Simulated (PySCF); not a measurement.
The PySCF input:
```python
from pyscf import gto, scf

mol = gto.M(
    atom='''
O     0.423788    1.313354   -0.109836
C     0.078837    0.159624   -0.013024
N     0.973498   -0.854778    0.086367
C    -1.363696   -0.299149    0.009924
H     0.689990   -1.814131    0.166908
H    -2.017251    0.563523   -0.073322
H    -1.551838   -0.975164   -0.821075
H    -1.572827   -0.821031    0.940975
H     1.956287   -0.639434    0.079237
''',
    basis='pcseg-0',
    charge=0,
    spin=0,
    verbose=4,
    max_memory=1800,
)

mf = scf.RHF(mol)
mf = mf.density_fit(auxbasis='def2-universal-jkfit')
mf.kernel()
```

What does this run give for the HOMO energy, number of basis functions, HOMO-LUMO gap, nuclear repulsion energy, dipole moment, Mulliken (on the basis functions themselves) charges in atom order?


```json
{
 "HOMO energy": "-11.21 eV",
 "number_of_basis_functions": "46",
 "HOMO-LUMO gap": "16.17 eV",
 "nuclear_repulsion_energy": "122.3217 Eh",
 "dipole_moment": "4.36 D",
 "Mulliken (on the basis functions themselves) charges in atom order": "O1 -0.65, C2 0.77, N3 -0.93, C4 -0.71, H5 0.36, H6 0.28, H7 0.26, H8 0.26, H9 0.37"
}
```
